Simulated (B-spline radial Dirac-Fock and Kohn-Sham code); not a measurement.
Fr⁸⁰⁺: eigenvalues, ΔSCF and the reference

System: the Fr⁸⁰⁺ ion, configuration [He] 2s2 2p3.

The density-functional columns are spherical, spin-unpolarised Dirac-Kohn-Sham results without Breit or QED terms: −ε is minus the orbital energy of the initial state and ΔSCF the difference of two total energies. The reference in the last column comes from multi-electron Dirac-Fock with separately optimised hole states, Breit and Lamb-shift corrections added in first order. All numbers are from an atomic code on a B-spline grid, in eV; a selection of levels is shown. For the 1s level of heavy atoms much of the gap between ΔSCF and the reference is the Breit and QED part, -552.1 eV here; for other levels the error of the functional can be larger.

```tsv
level	LDA −ε	LDA ΔSCF	Dirac-Fock
K	110561.8	111344.3	110773.0
L1	26946.3	27140.5	27082.0
L2,3	24457.5	24672.1	24623.0
```

Values without a named source are computed, but for edge energies of neutral atoms, which are taken from tables.
